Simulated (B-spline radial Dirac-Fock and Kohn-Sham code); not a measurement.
Elastic scattering of 961 eV electrons by atomic astatine

These are calculated numbers from a B-spline atomic structure program; the model is relativistic (Dirac) partial waves in the static field of the Dirac-Fock atom with Furness-McCarthy exchange, without polarisation or absorption potentials.

```
θ (°)  dσ/dΩ (Å²/sr)  Sherman function
    0           50.0             0.000
   10           6.37            -0.002
   20          0.814            -0.003
   30          0.280             0.030
   40          0.156             0.036
   50         0.0698            -0.045
   60         0.0298            -0.193
   70         0.0470             0.010
   80         0.0624             0.126
   90         0.0330             0.250
  100        0.00115             0.999
  110         0.0256            -0.265
  120         0.0821            -0.114
  130         0.0900            -0.072
  140         0.0349            -0.083
  150        0.00897            -0.234
  160         0.0979            -0.032
  170          0.255            -0.011
  180          0.334             0.000
```

The total elastic cross section is 3.34 Å², the first transport cross section 0.751 Å² and the second, weighted with (3/2) sin²θ, 0.751 Å². The mean deflection is ⟨1 − cos θ⟩ = 0.225, and 9.5 % of the collisions scatter beyond 90°.

On this grid of angles the cross section has minima near 60°, 100°, 150°, from interference among the few low partial waves with large phase shifts.
